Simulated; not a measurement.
Molecule: C3H8Se2 (charge 0, singlet). SMILES: [SeH]C(CC)[SeH]

Atoms: C1, C2, C3, Se4, Se5, H6, H7, H8, H9, H10, H11, H12, H13. Bonds: C1-C2, C1-H6, C1-H7, C1-H8, C2-C3, C2-H9, C2-H10, C3-Se4, C3-Se5, C3-H11, Se4-H12, Se5-H13.

Optimised bond lengths (Å) and angles (degrees) at several levels: SVWN5/def2-TZVP with the program; PBE/def2-TZVP with the program; r2SCAN/def2-TZVP with the program.

| coordinate | SVWN5/def2-TZVP | PBE/def2-TZVP | r2SCAN/def2-TZVP |
|---|---|---|---|
| C1-C2 | 1.509 | 1.531 | ? |
| C1-H6 | 1.101 | 1.099 | ? |
| C1-H7 | 1.103 | 1.100 | ? |
| C2-C3 | 1.504 | 1.527 | ? |
| C2-H9 | 1.106 | 1.102 | ? |
| C3-Se4 | 1.961 | 1.994 | ? |
| C3-Se5 | 1.939 | 1.977 | ? |
| C3-H11 | 1.103 | 1.099 | ? |
| C2-C1-H6 | 111.2 | 110.4 | ? |
| C2-C1-H7 | 111.3 | 111.3 | ? |
| C2-C1-H8 | 111.5 | 112.0 | ? |
| H6-C1-H7 | 107.9 | 107.8 | ? |
| H6-C1-H8 | 107.4 | 107.6 | ? |

Q: Fill in the missing entries.

A: 
- C1-C2, r2SCAN/def2-TZVP: 1.526
- C1-H6, r2SCAN/def2-TZVP: 1.092
- C1-H7, r2SCAN/def2-TZVP: 1.093
- C2-C3, r2SCAN/def2-TZVP: 1.522
- C2-H9, r2SCAN/def2-TZVP: 1.095
- C3-Se4, r2SCAN/def2-TZVP: 1.983
- C3-Se5, r2SCAN/def2-TZVP: 1.966
- C3-H11, r2SCAN/def2-TZVP: 1.092
- C2-C1-H6, r2SCAN/def2-TZVP: 110.3
- C2-C1-H7, r2SCAN/def2-TZVP: 111.1
- C2-C1-H8, r2SCAN/def2-TZVP: 111.9
- H6-C1-H7, r2SCAN/def2-TZVP: 108.0
- H6-C1-H8, r2SCAN/def2-TZVP: 107.6
